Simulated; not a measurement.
`[GeH3][CH]1C=N1` + `[OH][GeH3]` → `[GeH3][O][GeH3]` + `C1=NC1` at 298.15 K and 1 bar (ligand exchange at a Ge–C bond).

Isolated molecules relaxed with PBE0-D4/def2-TZVP; ΔE leaves out vibrations. CCSD(T)/CBS is the MP2 limit (def2-TZVPP, def2-QZVPP) plus CCSD(T) − MP2 in def2-TZVPP, frozen cores. For Ge outer-core shells are correlated without core-valence functions, which leaves a few kJ/mol of doubt a bond. Scalar relativity is left out up to krypton.

```csv
species,CCSD(T)/CBS energy (Eh),H − E (kJ/mol),S (J/(mol·K))
`[GeH3][CH]1C=N1`,-2209.82376,170.5,318.4
`[OH][GeH3]`,-2153.69723,109.3,272.0
`[GeH3][O][GeH3]`,-4231.02116,152.7,349.7
`C1=NC1`,-132.51911,129.6,245.4
```

H − E and S are ideal-gas, rigid-rotor, harmonic terms from PBE0-D4/def2-TZVP, for one conformer and one mirror image of each species. 1 Eh = 2625.50 kJ/mol, R = 8.31446 J/(mol·K).

Q: By hand: ΔE, ΔH, ΔS and ΔG.

A: ΔE = (-4231.02116) + (-132.51911) − (-2209.82376) − (-2153.69723) = -0.01928 Eh = -50.6 kJ/mol. Δ(H − E) = 152.7 + 129.6 − 170.5 − 109.3 = 2.5, so ΔH = -48.1 kJ/mol. ΔS = 349.7 + 245.4 − 318.4 − 272.0 = 4.7 J/(mol·K). ΔG = -48.1 − 298.15 × (4.7)/1000 = -49.5 kJ/mol.

Q: By hand: the equilibrium constant, and the temperature at which ΔG would vanish if ΔH and ΔS stayed fixed.

A: log₁₀ K = −ΔG/(RT ln 10) = 8.7. ΔH and −TΔS have one sign here, so there is no such temperature.

The number of gas molecules stays the same, so ΔS is small and ΔH decides. A doubt of 5 kJ/mol in ΔE shifts log₁₀ K by 0.9 here. Other conformers and mirror images would add mixing entropy, several J/(mol·K) or more a flexible species. Modes under 60 cm⁻¹, often nearly free rotors, make the harmonic entropy too high. These are equilibria of isolated gas molecules and say nothing of rates. Largest T1 diagnostic: 0.012 (customary marks: 0.02 for closed shells, 0.045 for open ones).

ΔS is within the doubt of such terms, so its sign, and with it that verdict, could turn.

Wall times of runs on species here (6 to 9 atoms): PBE0-D4/def2-TZVPP single point (4 runs), 0.4 to 3.9 s each on 2 to 4 threads; PBE0-D4/def2-TZVP relaxation (4 runs), 2.2 to 54 s each on 2 to 4 threads; MP2/def2-QZVPP single point (3 runs), 6 to 34 s each on 2 to 4 threads; CCSD(T)/def2-QZVPP single point, 29 s on 4 threads; CCSD(T)/def2-TZVPP single point (4 runs), 2.5 s to 2.6 min each on 2 to 4 threads; PBE0-D4/def2-TZVP vibrational analysis (4 runs), 11 s to 3 min each on 2 to 4 threads. They ran on Arm Neoverse V1 or Intel Xeon 6975P-C. The hosts were shared, and the program was a development build.
